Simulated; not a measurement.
Consider the substitution at a C–Si bond: `C=C(C)[SiH2][AlH2]` + HI → `C=C(C)I` + `[AlH2][SiH3]`.

Gas-phase electronic energies from the program, PBE0-D4/def2-TZVP geometries. CCSD(T)/CBS is the MP2 limit (def2-TZVPP, def2-QZVPP) plus CCSD(T) − MP2 in def2-TZVPP, frozen cores. This one scheme is used for every species. Functionals use def2-TZVPP. B3LYP here is the variant with VWN-RPA as its local correlation; programs differ in this. def2 core potentials past Kr. For I outer-core shells are correlated without core-valence functions, which leaves a few kJ/mol of doubt a bond. One conformer a species, not always the lowest.

```
             level  ΔE (kJ/mol)  difference from CCSD(T)/CBS
            PBE-D4         29.5                          1.4
         r2SCAN-D4         30.8                          2.7
           PBE0-D4         33.4                          5.3
          B3LYP-D4         31.6                          3.5
           ωB97X-V         32.7                          4.6
           ωB97M-V         34.3                          6.2
            B2PLYP         27.9                         -0.2
            r2SCAN         29.5                          1.4
             B3LYP         28.0                         -0.1
    MP2/def2-TZVPP         25.4                         -2.7
   CCSD/def2-TZVPP         32.1                          4.0
     HF/def2-QZVPP         34.2                          6.1
    MP2/def2-QZVPP         24.0                         -4.1
SCS-MP2/def2-QZVPP         24.1                         -4.0
      HF/CBS(def2)         34.2                          6.1
    CCSD/CBS(def2)         29.8                          1.7
       CCSD(T)/CBS         28.1                            0
```

Largest T1 diagnostic among the species: 0.012.

In def2-TZVPP, CCSD(T) changes the Hartree–Fock value by −4.1 kJ/mol (the triples alone add −1.7 kJ/mol) and MP2 changes it by −9.1 kJ/mol. The D4 term adds +3.7 kJ/mol with B3LYP and +2.6 kJ/mol with PBE0; it sums over pairs of atoms, weighted by their polarisabilities, and B3LYP, whose exchange is more repulsive, gets the larger term.

CCSD(T)/CBS has its own doubt, a few kJ/mol and more with outer-core shells, so smaller differences from it don't rank the levels.

Wall-clock times of runs on species here (2 to 14 atoms): PBE-D4/def2-TZVPP single point (4 runs), 0.4 to 2.1 s each on 2 to 4 threads; r2SCAN-D4/def2-TZVPP single point (4 runs), 0.8 to 4.1 s each on 2 to 4 threads; CCSD(T)/def2-QZVPP single point (2 runs), 2.6 to 3.9 s each on 2 threads, plus one NVIDIA H100 GPU for one of the runs; wB97M-V/def2-TZVPP single point (4 runs), 1.2 to 9 s each on 2 to 4 threads; MP2/def2-QZVPP single point (2 runs), 12 to 16 s each on 4 threads; CCSD(T)/def2-TZVPP single point (4 runs), 0.8 s to 2.8 min each on 2 to 4 threads. They ran on AMD EPYC 9R45 or Arm Neoverse V1 (where recorded). Some hosts and some GPUs were shared, and the program was a development build.
